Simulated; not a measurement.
Species: Rh4+. Configuration: [Kr] 4d5. All-electron calculation, scalar-relativistic Kohn-Sham, AM05, spin-polarised, spherical densities, finite nucleus; open shells are filled with parallel spins first (spin-orbit coupling, left out, can overturn this in heavy ions); Fermi nuclear charge, rms radius 4.4945 fm. Program: a radial shooting solver on a logarithmic mesh with Libxc functionals.

Normalised radial functions P(r) = r R(r), r in bohr:

r          3d up  3d down
0.001277  0.0000   0.0000
0.00169   0.0000   0.0000
0.002236  0.0000   0.0000
0.002958  0.0001   0.0001
0.003883  0.0002   0.0002
0.005138  0.0003   0.0003
0.006798  0.0007   0.0007
0.008995  0.0016   0.0016
0.01181   0.0035   0.0035
0.01562   0.0075   0.0075
0.02067   0.0159   0.0159
0.02735   0.0331   0.0331
0.03618   0.0671   0.0671
0.0475    0.1287   0.1287
0.06284   0.2407   0.2407
0.08315   0.4247   0.4247
0.11      0.6967   0.6966
0.1444    1.0329   1.0328
0.1911    1.3881   1.3880
0.2528    1.6301   1.6303
0.3345    1.6283   1.6292
0.4391    1.3538   1.3550
0.5809    0.8921   0.8919
0.7686    0.4449   0.4426
1.017     0.1567   0.1547
1.335     0.0375   0.0366
1.766     0.0050   0.0048
2.337     0.0003   0.0003
3.092     0.0000   0.0000
4.059     0.0000   0.0000
5.37      0.0000   0.0000
7.106     0.0000   0.0000

3d up: eigenvalue -355.26 eV, 0 radial nodes, <r> = 0.370 bohr, 90 % of the charge inside 0.589 bohr. 3d down: eigenvalue -354.31 eV, 0 radial nodes, <r> = 0.370 bohr, 90 % of the charge inside 0.588 bohr.

The run behind this took 0.25 s of wall time on one thread (processor not recorded).
